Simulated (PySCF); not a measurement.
Compound: 4-fluorophenylboronic acid, C6H6BFO2.
Bonds: O1–B2, B2–O3, B2–C4, C4–C5 (aromatic), C5–C6 (aromatic), C6–C7 (aromatic), C7–F8, C7–C9 (aromatic), C9–C10 (aromatic), C4–C10 (aromatic). Hydrogens: H11 on O1; H12 on O3; H13 on C5; H14 on C6; H15 on C9; H16 on C10.

All values: wB97X-D/def2-SVPD (PySCF, non-relativistic), on one gas-phase PBE0-D3(BJ)/def2-SVP geometry that isn't relaxed in the solvent. The solvent is an IEF-PCM continuum (van der Waals radii × 1.2), and excitations are vertical TDDFT with non-equilibrium linear response and a frozen core. Only the electrostatic response of the medium enters.

Gas-phase singlets (H = HOMO, L = LUMO):

| state | E (eV) | λ (nm) | f | leading configurations |
| --- | --- | --- | --- | --- |
| S1 | 5.301 | 234 | 0.000 | H→L+2 51%, H-1→L 48% |
| S2 | 5.850 | 212 | 0.143 | H→L 81%, H-1→L+2 17% |
| S3 | 6.776 | 183 | 0.401 | H-1→L 50%, H→L+2 47% |
| S4 | 6.886 | 180 | 0.000 | H→L+1 84%, H→L+3 10% |
| S5 | 6.920 | 179 | 0.707 | H-1→L+2 79%, H→L 16% |

Q: Give the list for benzene (ε = 2.271), n² = 2.25.

A: 
```tsv
state	E (eV)	λ (nm)	f	leading configurations	change by rank (eV)
S1	5.303	234	0.000	H→L+1 51%, H-1→L 48%	+0.002
S2	5.811	213	0.200	H→L 84%, H-1→L+1 14%	-0.039
S3	6.597	188	0.552	H-1→L 50%, H→L+1 47%	-0.179
S4	6.723	184	0.813	H-1→L+1 83%, H→L 13%	-0.163
S5	7.032	176	0.001	H→L+2 75%, H→L+3 18%	+0.112
```

Q: Give the list for water (ε = 78.36), n² = 1.78.

A: 
| state | E (eV) | λ (nm) | f | leading configurations | change by rank (eV) |
| --- | --- | --- | --- | --- | --- |
| S1 | 5.319 | 233 | 0.000 | H→L+1 52%, H-1→L 47% | +0.018 |
| S2 | 5.852 | 212 | 0.168 | H→L 82%, H-1→L+1 16% | +0.002 |
| S3 | 6.671 | 186 | 0.509 | H-1→L 51%, H→L+1 46% | -0.105 |
| S4 | 6.788 | 183 | 0.793 | H-1→L+1 81%, H→L 15% | -0.098 |
| S5 | 7.123 | 174 | 0.001 | H→L+2 71%, H→L+3 22% | +0.203 |

Q: How do the frontier levels move from gas to water?

A: 
```csv
orbital,gas (eV),solvent (eV),change (eV),"Löwdin shares, gas","Löwdin shares, solvent"
LUMO+2,1.38,1.57,+0.19,"C10 19 %, C5 19 %, C6 18 %, C9 18 %","B2 56 %, O1 10 %, O3 10 %, H11 4 %"
LUMO+1,1.09,1.23,+0.14,"B2 41 %, O3 17 %, O1 16 %, H11 10 %","C10 19 %, C5 19 %, C6 18 %, C9 18 %"
LUMO,0.98,0.88,-0.10,"C4 18 %, C7 17 %, B2 12 %, C5 12 %","C4 19 %, C7 17 %, C5 12 %, C10 12 %"
HOMO,-8.87,-9.03,-0.16,"C4 24 %, C7 19 %, F8 10 %, C9 10 %","C4 24 %, C7 19 %, F8 10 %, C9 10 %"
HOMO-1,-9.25,-9.40,-0.15,"C6 21 %, C9 21 %, C10 20 %, C5 20 %","C6 21 %, C9 21 %, C10 20 %, C5 20 %"
HOMO-2,-11.51,-11.47,+0.04,"C5 13 %, C10 13 %, C7 10 %, C4 9 %","O1 43 %, O3 43 %, B2 8 %"
HOMO-3,-11.57,-11.56,+0.01,"C4 30 %, B2 18 %, C10 10 %, C5 9 %","C5 12 %, C10 12 %, C7 9 %, C4 9 %"
```

The HOMO–LUMO gap goes from 9.85 to 9.91 eV. Rows go by rank; for HOMO-3, HOMO-2, LUMO, LUMO+1 and LUMO+2 the atom shares or the degeneracy differ between the runs, so the row needn't follow one orbital.

On an Arm Neoverse V2 with one thread, on a shared host, this took 47 s wall and 1.3 GiB of memory at its peak. This is the whole response run at wB97X-D/def2-SVPD in water, SCF included.

The values belong to the conformer `[OH:1][B:2]([OH:3])[c:4]1[cH:5][cH:6][c:7]([F:8])[cH:9][cH:10]1`: O1–B2–C4–C5 179°, H–O1–B2–O3 0°, H–O3–B2–O1 0°.
